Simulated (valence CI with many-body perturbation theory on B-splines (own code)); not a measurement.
**E1 line list for Cn CVIII**

Method: valence CI with perturbative core correlation (CI+MBPT): three valence electrons over a frozen Dirac-Fock core [He], radial functions for each j: 11 s, 11 p, 9 d, 7 f, 5 g, 2 h, 1 i, with the one-electron correlation potential Σ1, the two-electron term Σ2, the three-electron term Σ3, Breit, model QED; selected CI, second order for the rest (own B-spline code, finite nucleus).

The last digits are not significant, and no measured levels were compared; by estimate large intervals hold to a few tenths of a per cent, small ones and those within an open d or f shell to about a per cent. The start configuration was taken from a lighter ion of the sequence.

Lines 101 to 150 of 296 in falling wavelength, among levels below 360940 × 10³ cm⁻¹, chosen from the strongest by gf and those to the six lowest levels. Wavelengths and rates use the calculated energies. Electric multipoles are in the length gauge, E1 and E2 with the static RPA response of the core. Weak lines are less certain than strong ones. Lines between different terms over intervals too small for the method are left out, as are lines whose strength nearly cancels. The highest levels of a list are the least certain.

Levels are named by their leading jj configuration (3d3/2^4 stands for four electrons in 3d with j = 3/2), which in mixed levels can hold well under half, so a name can repeat and another be missing. Letters in brackets count levels of one name in rising energy.

| λ vac (nm) | Upper | Lower | A (s⁻¹) | S (a.u.) |
| --- | --- | --- | --- | --- |
| 0.1457 | (2s 2p1/2 4f5/2) J=3/2 | (2s 2p1/2 3d3/2) J=3/2 [b] | 4.31e+14 | 2.63e-03 |
| 0.1457 | (2p1/2^2 4f5/2) J=5/2 | (2p1/2^2 3d3/2) J=3/2 | 1.89e+15 | 1.73e-02 |
| 0.1455 | (2s 2p1/2 4f5/2) J=5/2 [a] | (2s 2p1/2 3d3/2) J=3/2 [a] | 1.74e+15 | 1.59e-02 |
| 0.1455 | (2s^2 4f5/2) J=5/2 | (2s^2 3d3/2) J=3/2 | 9.85e+14 | 8.99e-03 |
| 0.1454 | (2s 2p1/2 4f5/2) J=7/2 | (2s 2p1/2 3d3/2) J=5/2 | 1.87e+15 | 2.28e-02 |
| 0.1454 | (2s 2p1/2 4d3/2) J=5/2 | (2s^2 3d3/2) J=3/2 | 8.81e+14 | 8.03e-03 |
| 0.1454 | (2s 2p1/2 4f5/2) J=5/2 [b] | (2s 2p1/2 3d3/2) J=5/2 | 3.10e+14 | 2.82e-03 |
| 0.1448 | (2s 2p1/2 4f5/2) J=5/2 [b] | (2s 2p1/2 3d3/2) J=3/2 [a] | 1.26e+14 | 1.14e-03 |
| 0.1446 | (2p1/2^2 4d5/2) J=5/2 | (2p1/2^2 3p3/2) J=3/2 | 9.20e+14 | 8.24e-03 |
| 0.1445 | (2s 2p1/2 4d5/2) J=3/2 | (2s 2p1/2 3p3/2) J=1/2 | 6.92e+14 | 4.13e-03 |
| 0.1445 | (2s 2p1/2 4d5/2) J=5/2 [b] | (2s 2p1/2 3p3/2) J=3/2 [b] | 7.79e+14 | 6.96e-03 |
| 0.1444 | (2s 2p1/2 4d5/2) J=3/2 | (2s 2p1/2 3p3/2) J=3/2 [b] | 2.14e+14 | 1.27e-03 |
| 0.1444 | (2s 2p1/2 4d5/2) J=5/2 [a] | (2s 2p1/2 3p3/2) J=3/2 [a] | 9.23e+14 | 8.24e-03 |
| 0.1444 | (2s 2p1/2 4p3/2) J=5/2 | (2s^2 3p3/2) J=3/2 | 1.49e+14 | 1.33e-03 |
| 0.1444 | (2s 2p1/2 4d5/2) J=7/2 | (2s 2p1/2 3p3/2) J=5/2 | 9.30e+14 | 1.11e-02 |
| 0.1443 | (2s 2p1/2 4d5/2) J=5/2 [b] | (2s 2p1/2 3p3/2) J=5/2 | 1.43e+14 | 1.27e-03 |
| 0.1442 | (2s^2 4d5/2) J=5/2 | (2s^2 3p3/2) J=3/2 | 7.79e+14 | 6.91e-03 |
| 0.1203 | (2s 2p1/2 4p1/2) J=3/2 | (2s 2p1/2 3s) J=1/2 [b] | 2.64e+14 | 9.08e-04 |
| 0.1198 | (2p1/2^2 4p1/2) J=1/2 | (2p1/2^2 3s) J=1/2 | 6.95e+14 | 1.18e-03 |
| 0.1194 | (2s 2p1/2 4p1/2) J=1/2 [a] | (2s 2p1/2 3s) J=1/2 [a] | 5.89e+14 | 9.90e-04 |
| 0.1194 | (2s 2p1/2 4p1/2) J=3/2 | (2s 2p1/2 3s) J=3/2 | 3.95e+14 | 1.33e-03 |
| 0.1192 | (2s^2 4p1/2) J=1/2 | (2s^2 3s) J=1/2 | 7.09e+14 | 1.18e-03 |
| 0.1190 | (2s 2p1/2 4p1/2) J=1/2 [b] | (2s 2p1/2 3s) J=3/2 | 5.73e+14 | 9.53e-04 |
| 0.1133 | (2s^2 2p3/2) J=3/2 | (2s 2p1/2^2) J=1/2 | 9.90e+12 | 2.84e-05 |
| 0.1070 | (2s 2p1/2 4d3/2) J=3/2 [b] | (2s 2p1/2 3p1/2) J=1/2 [b] | 3.00e+14 | 7.24e-04 |
| 0.1062 | (2p1/2^2 4d3/2) J=3/2 | (2p1/2^2 3p1/2) J=1/2 | 5.21e+14 | 1.23e-03 |
| 0.1061 | (2s^2 4d3/2) J=3/2 | (2s^2 3p1/2) J=1/2 | 5.57e+14 | 1.31e-03 |
| 0.1060 | (2s 2p1/2 4d3/2) J=3/2 [a] | (2s 2p1/2 3p1/2) J=1/2 [a] | 5.00e+14 | 1.18e-03 |
| 0.1059 | (2s^2 4f5/2) J=5/2 | (2s 2p1/2 3p1/2) J=3/2 | 2.79e+14 | 9.80e-04 |
| 0.1059 | (2s 2p1/2 4d3/2) J=5/2 | (2s 2p1/2 3p1/2) J=3/2 | 2.95e+14 | 1.04e-03 |
| 0.1054 | (2s 2p1/2 2p3/2) J=3/2 [a] | (2s^2 2p1/2) J=1/2 | 9.25e+12 | 2.14e-05 |
| 0.1051 | (2s 2p3/2^2) J=5/2 | (2s^2 2p3/2) J=3/2 | 2.96e+14 | 1.02e-03 |
| 0.1047 | (2p1/2 2p3/2^2) J=3/2 | (2s 2p1/2 2p3/2) J=1/2 | 7.60e+14 | 1.72e-03 |
| 0.1047 | (2p1/2 2p3/2^2) J=3/2 | (2s 2p1/2 2p3/2) J=3/2 [b] | 9.77e+13 | 2.21e-04 |
| 0.1046 | (2p1/2 2p3/2^2) J=5/2 | (2s 2p1/2 2p3/2) J=3/2 [b] | 9.38e+14 | 3.18e-03 |
| 0.1042 | (2p1/2 2p3/2 3s) J=3/2 [b] | (2s 2p1/2 3s) J=1/2 [b] | 5.99e+14 | 1.34e-03 |
| 0.1041 | (2p3/2^3) J=3/2 | (2s 2p3/2^2) J=3/2 | 1.86e+15 | 4.15e-03 |
| 0.1041 | (2p3/2^3) J=3/2 | (2s 2p3/2^2) J=1/2 | 4.56e+14 | 1.01e-03 |
| 0.1039 | (2p1/2 2p3/2 3p1/2) J=3/2 [a] | (2s 2p1/2 3p1/2) J=3/2 | 4.13e+14 | 9.16e-04 |
| 0.1039 | (2p1/2 2p3/2 3p1/2) J=5/2 | (2s 2p1/2 3p1/2) J=3/2 | 8.76e+14 | 2.91e-03 |
| 0.1039 | (2p1/2 2p3/2 3p1/2) J=3/2 [b] | (2s 2p1/2 3p1/2) J=1/2 [b] | 8.50e+14 | 1.88e-03 |
| 0.1038 | (2s 2p1/2 2p3/2) J=3/2 [b] | (2s^2 2p1/2) J=1/2 | 1.24e+15 | 2.73e-03 |
| 0.1038 | (2p1/2^2 2p3/2) J=3/2 | (2s 2p1/2^2) J=1/2 | 9.22e+14 | 2.03e-03 |
| 0.1037 | (2s 2p1/2 2p3/2) J=1/2 | (2s^2 2p1/2) J=1/2 | 1.27e+15 | 1.40e-03 |
| 0.1037 | (2p1/2 2p3/2 3p1/2) J=1/2 | (2s 2p1/2 3p1/2) J=1/2 [a] | 8.15e+14 | 8.98e-04 |
| 0.1037 | (2p1/2 2p3/2 3p1/2) J=3/2 [a] | (2s 2p1/2 3p1/2) J=1/2 [a] | 4.98e+14 | 1.10e-03 |
| 0.1037 | (2s 2p1/2 4p3/2) J=1/2 | (2s^2 3p1/2) J=1/2 | 5.24e+14 | 5.76e-04 |
| 0.1037 | (2s 2p1/2 4p3/2) J=3/2 [b] | (2s^2 3p1/2) J=1/2 | 3.56e+14 | 7.82e-04 |
| 0.1036 | (2p1/2 2p3/2 3s) J=5/2 | (2s 2p1/2 3s) J=3/2 | 9.25e+14 | 3.05e-03 |
| 0.1036 | (2p1/2 2p3/2^2) J=1/2 | (2s 2p1/2 2p3/2) J=1/2 | 6.32e+14 | 6.93e-04 |

The run behind this took 3.2 min (wall time) on one thread of Intel Xeon Platinum 8259CL (Skylake/Cascade Lake). The host was shared, so the time is rough.
